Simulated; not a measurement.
Input (CCSD(T)/6-31G):

Input:
```yaml
crystal:
  periodic: [false, false, false]
  atoms:
    - {symbol: B, position_ang: [-0.75292693, -0.03938241, -0.04068470]}
    - {symbol: N, position_ang: [0.69916731, -0.00104991, -0.01098677]}
    - {symbol: H, position_ang: [-1.23341142, -0.71105686, -0.90474779]}
    - {symbol: H, position_ang: [-1.20904296, 1.12392383, 0.06209953]}
    - {symbol: H, position_ang: [-1.19454407, -0.24121976, 1.11522353]}
    - {symbol: H, position_ang: [1.22013636, 0.53055227, 0.67094606]}
    - {symbol: H, position_ang: [1.28732554, -0.49793807, -0.66319044]}
basis:
  gaussian:
    orbitals: 6-31G
magnetization: {spin_polarized: true, initial_magnetization: 1}
correlation: {method: ccsd_t, electrons: outside_noble_gas}
```

End of the output:

```
reference -2229.71344587 eV, -81.9404577818 hartree; 7, 6 occupied and 19, 20 virtual orbitals, 418 factors
second order -4.66403292 eV of doubles, -0.00000000 eV of singles
coupled cluster: 0.07 GiB planned
cycle   1  -5.14773854 eV  change   -4.8e-1 eV  update   7.1e-2
cycle   2  -5.45398116 eV  change   -3.1e-1 eV  update   3.3e-2
cycle   3  -5.50849404 eV  change   -5.5e-2 eV  update   1.7e-2
cycle   4  -5.50905419 eV  change   -5.6e-4 eV  update   9.1e-3
cycle   5  -5.50930369 eV  change   -2.5e-4 eV  update   3.4e-3
cycle   6  -5.50933787 eV  change   -3.4e-5 eV  update   1.1e-3
cycle   7  -5.50937817 eV  change   -4.0e-5 eV  update   3.5e-4
cycle   8  -5.50938116 eV  change   -3.0e-6 eV  update   1.0e-4
cycle   9  -5.50934387 eV  change    3.7e-5 eV  update   3.8e-5
cycle  10  -5.50933974 eV  change    4.1e-6 eV  update   1.4e-5
perturbative correction -0.11143776 eV, -0.0040952622 hartree
Total energy: -2235.33422338 eV, -82.1470175452 hartree
```
